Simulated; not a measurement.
Task: These are the eigenvalues of the occupied orbitals of an atom or ion with whole-number occupations (Ry). Calculated with a radial shooting solver on a logarithmic mesh with Libxc functionals: scalar-relativistic Kohn-Sham, r2SCAN, spin-polarised, spherical densities, finite nucleus; meta-GGA in the generalised Kohn-Sham scheme; Fermi nuclear charge, rms radius of each element as measured or else 0.836 A^(1/3) + 0.57 fm.

orbital  eigenvalue
1s down   -8989.599
1s up     -8989.598
2s down   -1697.438
2s up     -1697.437
2p down   -1400.164
2p up     -1400.164
3s up     -432.5935
3s down   -432.5335
3p up     -350.2100
3p down   -350.1474
3d up     -280.6989
3d down   -280.6517
4s up     -112.1330
4s down   -112.1043
4p up     -85.14436
4p down   -85.12574
4d up     -58.59940
4d down   -58.57654
4f up     -30.82079
4f down   -30.77124
5s up     -25.12519
5s down   -24.95191
5p up     -16.76115
5p down   -16.51385
5d up      -8.03920
5d down    -7.72425
6s up      -3.77925
6s down    -3.49657
6p up      -1.77299
6p down    -1.57347
7s up      -0.29961
7s down    -0.26453
5f up      -0.23271

Which element is it, and in what charge state? The configuration may be excited. Open shells, if any, are filled with parallel spins first.

Result: Z = 94, plutonium, charge 0: Pu in [Rn] 5f6 7s2. The list shows which subshells hold electrons but not how many an open one holds; the 1s level, -4494.8 hartree, gives Z - s = 94.8 by -(Z - s)^2/2, which with screening and relativity narrows Z to a few neighbours, and the depths of the outer levels then fix element, charge and occupations together.

The run behind this needed 0.55 s of wall time on one thread (processor not recorded).
